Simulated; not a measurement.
Values are calculated unless marked as measured or tabulated.
Ionisation ladder of technetium, from Tc XXIII to Tc XLIII. Each ion is in the ground configuration listed by NIST, and IE = E(next ion) - E(this ion), with E = 0 for the bare nucleus. Code: a radial shooting solver on a logarithmic mesh with Libxc functionals. Model: scalar-relativistic Kohn-Sham, r2SCAN, spin-polarised, spherical densities, finite nucleus; open shells are filled with parallel spins first (spin-orbit coupling, left out, can overturn this in heavy ions); meta-GGA in the generalised Kohn-Sham scheme; Fermi nuclear charge, rms radius 4.4112 fm.

species     configuration  E (hartree)  IE, Delta-SCF (eV)  -e(HOMO) (eV)     HOMO  <r> HOMO (bohr)  IE, NIST (eV)       kind  error (eV)
Tc XXIII         [Ar] 3d3  -4004.53596              1034.4         1003.0    3d up            0.343           1032     theory        +2.4
Tc XXIV          [Ar] 3d2  -3966.52358              1098.2         1066.4    3d up            0.338           1102     theory        -3.8
Tc XXV           [Ar] 3d1  -3926.16476              1162.9         1130.7    3d up            0.333           1166     theory        -3.1
Tc XXVI              [Ar]  -3883.42724              1366.4         1337.6       3p            0.366           1354  semi-emp.       +12.4
Tc XXVII     [Ne] 3s2 3p5  -3833.21239              1424.5         1395.9  3p down            0.363           1412  semi-emp.       +12.9
Tc XXVIII    [Ne] 3s2 3p4  -3780.86360              1481.5         1453.7  3p down            0.360           1480  semi-emp.        +2.0
Tc XXIX      [Ne] 3s2 3p3  -3726.41766              1564.8         1534.6    3p up            0.356           1559  semi-emp.        +5.8
Tc XXX       [Ne] 3s2 3p2  -3668.91336              1625.4         1595.5    3p up            0.353           1638  semi-emp.       -12.6
Tc XXXI      [Ne] 3s2 3p1  -3609.17988              1685.0         1655.9    3p up            0.350           1689  semi-emp.        -4.0
Tc XXXII         [Ne] 3s2  -3547.25582              1833.3         1810.7       3s            0.359           1838  semi-emp.        -4.7
Tc XXXIII        [Ne] 3s1  -3479.88311              1900.8         1878.0    3s up            0.356         1900.3  semi-emp.        +0.5
Tc XXXIV             [Ne]  -3410.02940              4551.8         4468.2       2p            0.127           4505  semi-emp.       +46.8
Tc XXXV      [He] 2s2 2p5  -3242.75386              4720.0         4637.3  2p down            0.126           4681  semi-emp.       +39.0
Tc XXXVI     [He] 2s2 2p4  -3069.29602              4883.9         4804.1  2p down            0.125           4874  semi-emp.        +9.9
Tc XXXVII    [He] 2s2 2p3  -2889.81752              5132.4         5044.2    2p up            0.123           5060  semi-emp.       +72.4
Tc XXXVIII   [He] 2s2 2p2  -2701.20443              5309.3         5222.1    2p up            0.122           5361  semi-emp.       -51.7
Tc XXXIX     [He] 2s2 2p1  -2506.09010              5481.6         5397.5    2p up            0.121           5570  semi-emp.       -88.4
Tc XL            [He] 2s2  -2304.64527              5836.3         5778.8       2s            0.140           5838  semi-emp.        -1.7
Tc XLI           [He] 2s1  -2090.16612              6011.8         5953.8    2s up            0.139         6008.4     theory        +3.4
Tc XLII              [He]  -1869.23580               25055          24807       1s           0.0340        25004.5     theory       +50.2
Tc XLIII              1s1   -948.49019               25810          25559    1s up           0.0337        25787.0     theory       +22.7

Reference values: NIST Atomic Spectra Database (exp. = measured, semi-emp. = semi-empirical, theory = theoretical value adopted there). Errors are taken from the NIST values before rounding. The ionisation energy per charge of the ion left behind rises most, in proportion, at Tc XLII ([He]), from 146.63 to 596.54 eV. Against the entries that are not theoretical the mean signed error is +0.1 % and the largest -1.6 %. Open shells are spherical and high-spin; term and fine-structure splittings are not resolved.

Timing: 21 timed runs behind this took 0.02 to 0.1 s of wall time each (median 0.08 s), on one thread (processor not recorded).
